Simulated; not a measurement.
`C[O][Zn][Cl]` + `N[CH2][GeH]([OH])[F]` → `C[O][Zn][NH2]` + `[OH][GeH]([F])[CH2]Cl`  (redistribution)

Gas-phase electronic energies from the program, PBE0-D4/def2-TZVP geometries. CBS: MP2 limit from def2 TZ/QZ plus the TZ coupled-cluster correction, frozen cores. DFT in def2-TZVPP. For Ge outer-core shells are correlated without core-valence functions, which leaves a few kJ/mol of doubt a bond. Scalar relativity is left out up to krypton. Each species was taken in one conformer, which may not be the lowest.

| species | PBE energy (Eh) |
| --- | --- |
| `C[O][Zn][Cl]` | -2354.25860 |
| `N[CH2][GeH]([OH])[F]` | -2348.10673 |
| `C[O][Zn][NH2]` | -1950.10056 |
| `[OH][GeH]([F])[CH2]Cl` | -2752.22890 |

**Question.** Work out ΔE.

**Answer.** ΔE = (-1950.10056) + (-2752.22890) − (-2354.25860) − (-2348.10673) = 0.03587 Eh = +0.98 eV. CCSD(T)/CBS gives +1.08 eV.

Largest T1 diagnostic among the species: 0.016.

From PBE to PBE0 (25 % exact exchange), in def2-TZVPP and without D4, ΔE moves by +0.12 eV. In def2-TZVPP, CCSD(T) changes the Hartree–Fock value by −0.37 eV (the triples alone add −0.06 eV) and MP2 changes it by −0.43 eV.

Wall times of runs on species here (7 to 11 atoms): PBE0-D4/def2-TZVPP single point (4 runs), 0.9 to 3.4 s each; CCSD(T)/def2-TZVPP single point (2 runs), 3.4 to 5.4 min each. They ran on 4 threads of various AMD EPYC and Arm Neoverse processors. The hosts were shared with other jobs. The program was a development build.
